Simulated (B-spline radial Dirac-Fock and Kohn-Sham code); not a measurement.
**Conversion-electron coefficients: Rn, 982 keV**

Z = 86 (radon), transition energy 982 keV. Method: a Dirac-Hartree-Slater potential of the neutral atom with a Latter tail (no hole, which puts coefficients of high multipoles low close above an edge), finite nucleus with surface currents. Computed with a radial finite-basis atomic code. Subshells that would emit electrons below 1 keV are left out.

Input file task.json (cfg lists n, l and occupation; rrms is the nuclear radius in fm):

```json
{"items": [{
  "Z": 86,
  "q": 0,
  "cfg": [[1, 0, 2], [2, 0, 2], [2, 1, 6], [3, 0, 2], [3, 1, 6], [3, 2, 10], [4, 0, 2], [4, 1, 6], [4, 2, 10], [4, 3, 14], [5, 0, 2], [5, 1, 6], [5, 2, 10], [6, 0, 2], [6, 1, 6]],
  "A": 222,
  "rrms": 5.6915,
  "do": "conversion",
  "gamma": [982.0],
  "edges": {"K": 98404.0, "L1": 18049.0, "L2": 17337.0, "L3": 14619.0, "M1": 4482.0, "M2": 4159.0, "M3": 3538.0, "M4": 3022.0, "M5": 2892.0, "N1": 1097.0, "N2": 929.0, "N3": 768.0, "N4": 567.0, "N5": 541.0, "N6": 238.0, "N7": 238.0, "O1": 214.0, "O2": 164.0, "O3": 127.0}
}]}
```

Run with: `python xray2_run.py task.json out`

```
subshell  electron energy (keV)        E2        E3        M2        M4        M5
       K                 883.60   0.00659    0.0143    0.0487     0.154     0.264
      L1                 963.95   0.00100   0.00253   0.00843    0.0335    0.0651
      L2                 964.66  0.000338   0.00170   0.00113   0.00780    0.0186
      L3                 967.38  7.99e-05  0.000246  0.000120   0.00381    0.0139
      M1                 977.52  0.000235  0.000607   0.00201   0.00829    0.0164
      M2                 977.84  8.92e-05  0.000455  0.000301   0.00212   0.00512
      M3                 978.46  2.20e-05  6.86e-05  3.35e-05   0.00111   0.00413
      M4                 978.98  2.05e-07  7.64e-07  4.17e-07  2.03e-05  9.05e-05
      M5                 979.11  1.45e-07  4.21e-07  1.11e-07  3.60e-06  2.68e-05
   total                          0.00847    0.0203    0.0615     0.215     0.397
```

Task: For a pure M4 transition, what fraction of decays emits a photon?

Result: 1/(1 + α) = 0.823 with the total α = 0.215; the total includes the outer subshells that are not listed.
